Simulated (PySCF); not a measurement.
Choosing a molecule for a target property.

Each SMILES stands for a single optimised conformer of the isolated species, non-relativistic unless stated; the electronic structure was computed with PySCF and density fitting.

Dipoles, sizes and rotational constants follow the conformer. The torsions of the flexible species, by atom-mapped SMILES:
- `[F:1][C:2]([F:3])([F:4])[SiH2:5][SiH2:6][CH:7]1[CH2:8][CH2:9]1`: F1–C2–Si5–Si6 62°, C2–Si5–Si6–C7 -179°, Si5–Si6–C7–C8 -80°
- `[CH3:1][SiH:2]([CH3:3])[c:4]1[o:5][cH:6][cH:7][c:8]1[F:9]`: C1–Si2–C4–O5 60°

The conformers of `FC(F)(F)[Si@H]1CCC[SiH2]1`, `C#C[C@@H]1COC[C@@H](F)[SiH2]1` and `CC#C[Si@@]1(F)CCCO1` aren't listed.

**Question.** Wanted: HOMO energy between -7.4 eV and -7 eV (B3LYP/def2-SVPD) and static isotropic polarisability below 106 au (B3LYP/def2-SVPD), at PBE0-D3(BJ)/def2-SVP geometries. Which candidate meets both?
A. `FC(F)(F)[SiH2][SiH2]C1CC1`
B. `C1=C[SiH2]C=C1`
C. `FC(F)(F)[Si@H]1CCC[SiH2]1`
D. `C#C[C@@H]1COC[C@@H](F)[SiH2]1`

**Answer.** D. Computed values:
```
                      species  HOMO energy  static isotropic polarisability
    FC(F)(F)[SiH2][SiH2]C1CC1     -7.94 eV                         107.2 au
    FC(F)(F)[Si@H]1CCC[SiH2]1     -7.67 eV                         104.2 au
C#C[C@@H]1COC[C@@H](F)[SiH2]1     -7.20 eV                         100.1 au
               C1=C[SiH2]C=C1     -6.62 eV                          71.2 au
```

**Question.** Wanted: vertical ionisation energy above 9.6 eV (ΔSCF B3LYP/def2-SVPD) and HOMO–LUMO gap above 6.6 eV (B3LYP/def2-SVPD), at PBE0-D3(BJ)/def2-SVP geometries. Which candidate meets both?
A. `CC#C[Si@@]1(F)CCCO1`
B. `C1[Si@H](C(F)(F)F)[SiH2]CC1`
C. `C1=C[SiH2]C=C1`
D. `o1c(c(cc1)F)[SiH](C)C`

**Answer.** B. Computed values:
| species | vertical ionisation energy | HOMO–LUMO gap |
| --- | --- | --- |
| o1c(c(cc1)F)[SiH](C)C | 8.59 eV | 5.99 eV |
| C1=C[SiH2]C=C1 | 8.80 eV | 4.84 eV |
| CC#C[Si@@]1(F)CCCO1 | 9.55 eV | 7.35 eV |
| C1[Si@H](C(F)(F)F)[SiH2]CC1 | 9.66 eV | 7.17 eV |

**Question.** Wanted: lowest singlet excitation above 6.4 eV (TDDFT B3LYP/def2-SVPD) and lowest triplet excitation (Tamm–Dancoff) above 5.2 eV (TDA B3LYP/def2-SVPD), at PBE0-D3(BJ)/def2-SVP geometries. Which candidate meets both?
A. `FC([SiH2][SiH2]C1CC1)(F)F`
B. `C1=C[SiH2]C=C1`
C. `F[Si@@]1(CCCO1)C#CC`
D. `FC(F)(F)[Si@H]1CCC[SiH2]1`
E. `C[SiH](C)c1occc1F`

**Answer.** A. Computed values:
| species | lowest singlet excitation | lowest triplet excitation (Tamm–Dancoff) |
| --- | --- | --- |
| C1=C[SiH2]C=C1 | 4.34 eV | 2.68 eV |
| C[SiH](C)c1occc1F | 5.69 eV | 3.84 eV |
| F[Si@@]1(CCCO1)C#CC | 5.86 eV | 4.86 eV |
| FC(F)(F)[Si@H]1CCC[SiH2]1 | 6.18 eV | 5.59 eV |
| FC([SiH2][SiH2]C1CC1)(F)F | 6.55 eV | 5.89 eV |

Time and hardware: 6 timed runs behind this (TDDFT B3LYP/def2-SVPD; inputs of 11 to 18 atoms) took 61 s to 13 min of wall time each (median 5.7 min), on one thread of various Arm Neoverse and Intel Xeon processors (where recorded). Some hosts were shared with other jobs.
